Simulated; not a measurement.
Geometry optimisation, DFT PBE, scalar-relativistic, plane waves, PAW.

Input:

```yaml
accuracy: low
crystal:
  lattice:
    - [5.048742, 0.0, 0.0]
    - [2.524371, 4.372339, 0.0]
    - [0.0, 0.0, 16.676426]
  atoms:
    - { symbol: H, position: [0.1666667, 0.1666667, 0.0599649] }
    - { symbol: H, position: [0.6666667, 0.1666667, 0.0599649] }
    - { symbol: H, position: [0.1666667, 0.6666667, 0.0599649] }
    - { symbol: H, position: [0.6666667, 0.6666667, 0.0599649] }
    - { symbol: C, position: [0.1666667, 0.1666667, 0.1259263] }
    - { symbol: C, position: [0.6666667, 0.1666667, 0.1259263] }
    - { symbol: C, position: [0.1666667, 0.6666667, 0.1259263] }
    - { symbol: C, position: [0.6666667, 0.6666667, 0.1259263] }
    - { symbol: C, position: [-0.1666667, 0.3333333, 0.1568253] }
    - { symbol: C, position: [0.3333333, 0.3333333, 0.1568253] }
    - { symbol: C, position: [-0.1666667, 0.8333333, 0.1568253] }
    - { symbol: C, position: [0.3333333, 0.8333333, 0.1568253] }
    - { symbol: C, position: [-0.1666667, 0.3333333, 0.2495223] }
    - { symbol: C, position: [0.3333333, 0.3333333, 0.2495223] }
    - { symbol: C, position: [-0.1666667, 0.8333333, 0.2495223] }
    - { symbol: C, position: [0.3333333, 0.8333333, 0.2495223] }
    - { symbol: C, position: [0.0, 0.0, 0.2804213] }
    - { symbol: C, position: [0.5, 0.0, 0.2804213] }
    - { symbol: C, position: [0.0, 0.5, 0.2804213] }
    - { symbol: C, position: [0.5, 0.5, 0.2804213] }
    - { symbol: Al, position: [0.8900242, 0.5870844, 0.3967532] }
    - { symbol: Cl, position: [0.8648174, 0.1902662, 0.4153723] }
    - { symbol: Cl, position: [1.3120371, 0.5618842, 0.4153723] }
    - { symbol: Cl, position: [0.493218, 1.0091027, 0.4153723] }
basis:
  ecutwfc: 420.0
kpoints:
  mp_grid: { grid: [2, 2, 1] }
hamiltonian:
  xc: pbe
  pseudopotentials: { kind: paw, paw: { folder: soft_1 } }
scf:
  occupations: { method: fermi_dirac, width: 0.05 }
  lower_state_search: "off"
relax:
  f_tol: 0.08
  max_steps: 25
  adjacent_minimum: "off"
  constraints: [{ sites: [0, 1, 2, 3, 4, 5, 6, 7, 8, 9, 10, 11] }]
```

Run as:

```bash
$ dft run input.yaml --threads 1 --pin off --max-ram 3072MiB --backend cpu --events-out ev --progress --plain --runs-dir out
```

Q: Where does it end, and by what steps?

A: The run converged. The threshold is loose, so the end isn't yet a minimum. Limits of this set-up: coarse k mesh, thin slab, slab without dipole correction, low accuracy level. After 13 steps the energy has fallen by 5.924 eV; Cl23 moved furthest, 1.93 Å.

```csv
step,energy less start (eV),largest force component (eV/Å),accepted
0,0.0000,3.940,yes
1,-2.0198,2.119,yes
2,-3.0628,1.575,yes
3,-3.8634,1.391,yes
4,-4.6601,1.142,yes
5,-5.1400,0.879,yes
6,-5.4228,0.651,yes
7,-5.6034,0.569,yes
8,-5.7298,0.282,yes
9,-5.8364,0.324,yes
10,-5.8987,0.368,yes
11,-5.9177,0.280,yes
12,-5.9204,0.144,yes
13,-5.9242,0.048,yes
```

```xyz
24
Lattice="5.0487 0.0000 0.0000 2.5244 4.3723 0.0000 0.0000 0.0000 16.6764" Properties=species:S:1:pos:R:3
H 1.262 0.729 1.000
H 3.787 0.729 1.000
H 2.524 2.915 1.000
H 5.049 2.915 1.000
C 1.262 0.729 2.100
C 3.787 0.729 2.100
C 2.524 2.915 2.100
C 5.049 2.915 2.100
C 0.000 1.457 2.615
C 2.524 1.457 2.615
C 1.262 3.644 2.615
C 3.787 3.644 2.615
C 0.019 1.465 4.314
C 2.546 1.477 4.196
C 1.292 3.648 4.195
C 3.791 3.643 4.175
C 0.021 0.012 4.552
C 2.534 0.002 4.639
C 1.310 2.211 4.750
C 3.810 2.194 4.551
Al 6.460 2.280 6.838
Cl 4.749 1.279 7.517
Cl 7.350 2.782 8.697
Cl 4.899 4.280 6.459
```

Run time: 85 s on 1 thread of Arm Neoverse V1 (shared host), peak memory 0.54 GiB.
